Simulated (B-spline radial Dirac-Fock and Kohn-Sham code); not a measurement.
X-ray scattering factor of Rf⁹⁵⁺

System: Rf⁹⁵⁺ in the configuration [He] 2s2 2p5 (predicted ground configuration).

The run's input, task.json:

```json
{"items": [{
  "Z": 104,
  "q": 95,
  "cfg": [[1, 0, 2], [2, 0, 2], [2, 1, 5]],
  "A": 267,
  "rrms": 5.9532,
  "do": ["scatter"],
  "s": [0.0, 0.05, 0.1, 0.15, 0.2, 0.25, 0.3, 0.35, 0.4, 0.45, 0.5, 0.6, 0.7, 0.8, 0.9, 1.0, 1.1, 1.2, 1.4, 1.6, 1.8, 2.0, 2.5, 3.0, 3.5, 4.0, 5.0, 6.0],
  "pz": [0, 0.1, 0.14, 0.18, 0.25, 0.34, 0.47, 0.63, 0.86, 1.2, 1.6, 2.2, 2.9, 4.0, 5.4, 7.4, 10.0, 14.0, 19.0, 25.0, 34.0],
  "hv_scatter": [1000, 2000, 8047.8, 10000, 17479.3, 20000, 100000, 1000000]
}]}
```

Command: `python xray_run.py task.json out`

Method: Dirac-Fock densities. Computed with a radial atomic solver. f₀ is the Fourier transform of the spherical electron density, S the Waller-Hartree incoherent function, and s = sin θ/λ. The electron scattering factor follows from the Mott-Bethe formula f_e = 0.023934 Å⁻¹·(Z − f₀)/s².

```
s (Å⁻¹)     f₀      S  f_e (Å)
      0  9.000  0.000        –
   0.05  9.000  0.000  909.495
    0.1  8.999  0.002  227.376
   0.15  8.997  0.004  101.058
    0.2  8.995  0.006   56.846
   0.25  8.992  0.010   36.383
    0.3  8.989  0.014   25.267
   0.35  8.984  0.020   18.564
    0.4  8.980  0.026   14.214
   0.45  8.974  0.032   11.231
    0.5  8.968  0.040    9.098
    0.6  8.954  0.057    6.319
    0.7  8.938  0.078    4.643
    0.8  8.919  0.101    3.556
    0.9  8.898  0.128    2.810
      1  8.874  0.157    2.277
    1.1  8.848  0.190    1.882
    1.2  8.819  0.225    1.582
    1.4  8.755  0.304    1.163
    1.6  8.682  0.394    0.891
    1.8  8.600  0.494    0.705
      2  8.510  0.603    0.571
    2.5  8.252  0.913    0.367
      3  7.952  1.266    0.255
    3.5  7.619  1.650    0.188
      4  7.260  2.054    0.145
      5  6.498  2.881    0.093
      6  5.727  3.677    0.065
```

f₀ starts at the number of electrons, 9. The sum of ⟨r²⟩ over the electrons is 0.01731 bohr². For an ion f_e diverges as s goes to zero, because of the net charge.
